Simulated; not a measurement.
Polarisability of the americium ion Am+, [Rn] 5f7 7s1, at imaginary frequency. All-electron calculation, scalar-relativistic Kohn-Sham, exchange-only LDA, spin-polarised, spherical densities, finite nucleus; open shells are filled with parallel spins first (spin-orbit coupling, left out, can overturn this in heavy ions); Fermi nuclear charge, rms radius 5.9048 fm. Program: a radial shooting solver on a logarithmic mesh with Libxc functionals. Response by self-consistent Sternheimer equations with the Hartree and adiabatic exchange-only LDA kernel, the relativistic mass of each level held fixed and spin-orbit coupling left out.

| w (hartree) | alpha1(iw) (bohr^3) |
|---|---|
| 0.00266 | 60.76 |
| 0.0143 | 60.33 |
| 0.0360 | 58.07 |
| 0.0697 | 51.93 |
| 0.118 | 41.58 |
| 0.186 | 30.06 |
| 0.280 | 20.78 |
| 0.413 | 14.51 |
| 0.605 | 10.33 |
| 0.892 | 7.251 |
| 1.35 | 4.769 |
| 2.12 | 2.798 |
| 3.59 | 1.387 |
| 6.94 | 0.5192 |
| 17.5 | 0.1156 |

Static values: alpha1 = 60.78 bohr^3 (9.006 angstrom^3; uncoupled 116.3).

Run time: the calculation behind this took 2.6 s of wall time on one thread (processor not recorded).
